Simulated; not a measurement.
All-electron atom: neutral californium in [Rn] 5f10 7s1.5 7p0.5 (fractional occupations, a model configuration).

Method: Dirac Kohn-Sham, PBE, spin-unpolarised, spherical densities, finite nucleus; open shells are shared between the two j in proportion to 2j + 1; Fermi nuclear charge, rms radius 5.84 fm (estimated from 0.836 A^(1/3) + 0.57 fm); computed with a radial shooting solver on a logarithmic mesh with Libxc functionals.

Energy parts (eV):
total: -900030.03
kinetic: 1142371.71
electron-nucleus: -2360431.34
Hartree: 332703.11
exchange-correlation: -14673.51

Orbitals (lengths in bohr, moments of r in powers of bohr; <r^-3> diverges for s and p1/2; r(90%) holds 90 % of the orbital's charge):
| orbital | occ. | eigenvalue (eV) | <r^-3> | <r^2> | r(90%) | small-component weight |
|---|---|---|---|---|---|---|
| 1s1/2 | 2 | -135107.7 | - | 0.0002182 | 0.0231 | 1.48e-01 |
| 2s1/2 | 2 | -25859.32 | - | 0.003177 | 0.0814 | 3.53e-02 |
| 2p1/2 | 2 | -25026.14 | - | 0.002152 | 0.0700 | 3.55e-02 |
| 2p3/2 | 4 | -19760.33 | 44570 | 0.003309 | 0.0848 | 2.92e-02 |
| 3s1/2 | 2 | -6657.445 | - | 0.02061 | 0.198 | 1.22e-02 |
| 3p1/2 | 2 | -6268.840 | - | 0.01836 | 0.190 | 1.22e-02 |
| 3p3/2 | 4 | -5035.537 | 11370 | 0.02440 | 0.217 | 1.03e-02 |
| 3d3/2 | 4 | -4420.351 | 2037 | 0.01816 | 0.193 | 1.02e-02 |
| 3d5/2 | 6 | -4179.725 | 1506 | 0.01974 | 0.201 | 9.79e-03 |
| 4s1/2 | 2 | -1756.830 | - | 0.09428 | 0.414 | 4.55e-03 |
| 4p1/2 | 2 | -1576.578 | - | 0.09317 | 0.414 | 4.45e-03 |
| 4p3/2 | 4 | -1244.913 | 3108 | 0.1192 | 0.467 | 3.73e-03 |
| 4d3/2 | 4 | -958.8715 | 529.7 | 0.1167 | 0.471 | 3.52e-03 |
| 4d5/2 | 6 | -899.3355 | 380.3 | 0.1247 | 0.486 | 3.35e-03 |
| 4f5/2 | 6 | -522.5070 | 97.59 | 0.1142 | 0.482 | 3.01e-03 |
| 4f7/2 | 8 | -506.1910 | 90.52 | 0.1179 | 0.489 | 2.94e-03 |
| 5s1/2 | 2 | -400.1165 | - | 0.3897 | 0.832 | 1.55e-03 |
| 5p1/2 | 2 | -326.5233 | - | 0.4167 | 0.866 | 1.45e-03 |
| 5p3/2 | 4 | -242.2903 | 784.7 | 0.5339 | 0.980 | 1.19e-03 |
| 5d3/2 | 4 | -134.2508 | 113.8 | 0.6528 | 1.10 | 9.73e-04 |
| 5d5/2 | 6 | -121.7303 | 80.15 | 0.7019 | 1.14 | 9.14e-04 |
| 5f5/2 | 4.28571 | -5.7705 | 10.26 | 1.744 | 1.91 | 4.59e-04 |
| 5f7/2 | 5.71429 | -4.1551 | 9.108 | 1.934 | 2.02 | 4.32e-04 |
| 6s1/2 | 2 | -56.6798 | - | 1.910 | 1.86 | 3.72e-04 |
| 6p1/2 | 2 | -35.0530 | - | 2.405 | 2.11 | 2.95e-04 |
| 6p3/2 | 4 | -22.1565 | 110.5 | 3.430 | 2.54 | 2.06e-04 |
| 7s1/2 | 1.5 | -4.5387 | - | 17.13 | 5.75 | 3.71e-05 |
| 7p1/2 | 0.166667 | -1.7591 | - | 33.07 | 8.14 | 1.78e-05 |
| 7p3/2 | 0.333333 | -1.1571 | 5.108 | 49.26 | 9.94 | 1.19e-05 |

The highest occupied level is 7p3/2 at -1.157 eV. The density falls to 0.001 e/bohr^3 at r = 5.11 bohr. Summed over all electrons, <r^2> = 103.2 bohr^2, which gives a Langevin (diamagnetic) susceptibility term of -81.7 x 10^-6 cm^3/mol. The electron density at the nucleus is 1.028e+07 e/bohr^3.

Timing: the run behind this took 0.21 s of wall time on one thread (processor not recorded).
